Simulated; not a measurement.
Values are calculated unless marked as measured or tabulated.
The nuclear charge of the thorium ion Th2+ is varied continuously with 88 electrons held in [Rn] 5f1 6d1. Code: a radial shooting solver on a logarithmic mesh with Libxc functionals. Model: scalar-relativistic Kohn-Sham, r2SCAN, spin-polarised, spherical densities, finite nucleus; open shells are filled with parallel spins first (spin-orbit coupling, left out, can overturn this in heavy ions); meta-GGA in the generalised Kohn-Sham scheme; Fermi nuclear charge, rms radius 5.7848 fm. By the Hellmann-Feynman theorem dE/dZ = E(electron-nucleus)/Z, the electronic potential at the nucleus (averaged over a nucleus of fixed radius). The scalar-relativistic energy here is not variational (the density holds large components alone), so the two differ by a part that grows with Z.

| Z | E (hartree) | E(electron-nucleus)/Z (hartree) | HOMO | e(HOMO) (eV) | <r> HOMO (bohr) |
|---|---|---|---|---|---|
| 89.5 | -26063.1485 | -733.366 | 5f | -7.673 | 1.896 |
| 89.6 | -26137.4345 | -734.713 | 5f | -8.786 | 1.836 |
| 89.7 | -26211.8591 | -736.060 | 5f | -9.940 | 1.784 |
| 89.8 | -26286.4226 | -737.407 | 5f | -11.131 | 1.739 |
| 89.9 | -26361.1249 | -738.756 | 5f | -12.355 | 1.698 |
| 90 | -26435.9662 | -740.106 | 5f | -13.611 | 1.662 |
| 90.1 | -26510.9466 | -741.457 | 6d | -14.800 | 2.791 |
| 90.2 | -26586.0664 | -742.810 | 6d | -15.703 | 2.751 |
| 90.3 | -26661.3255 | -744.163 | 6d | -16.623 | 2.714 |
| 90.4 | -26736.7242 | -745.518 | 6d | -17.560 | 2.678 |
| 90.5 | -26812.2626 | -746.874 | 6d | -18.512 | 2.644 |
| 90.6 | -26887.9408 | -748.232 | 6d | -19.480 | 2.611 |
| 90.7 | -26963.7590 | -749.591 | 6d | -20.463 | 2.580 |
| 90.8 | -27039.7174 | -750.951 | 6d | -21.460 | 2.550 |
| 90.9 | -27115.8162 | -752.313 | 6d | -22.472 | 2.521 |
| 91 | -27192.0554 | -753.677 | 6d | -23.498 | 2.493 |

The central difference of E at Z = 90 is -749.109 hartree, to compare with the third column; the second derivative is -13.9 hartree.

Run times: 16 timed runs behind this needed 0.27 to 0.29 s of wall time each (median 0.27 s), on one thread (processor not recorded).
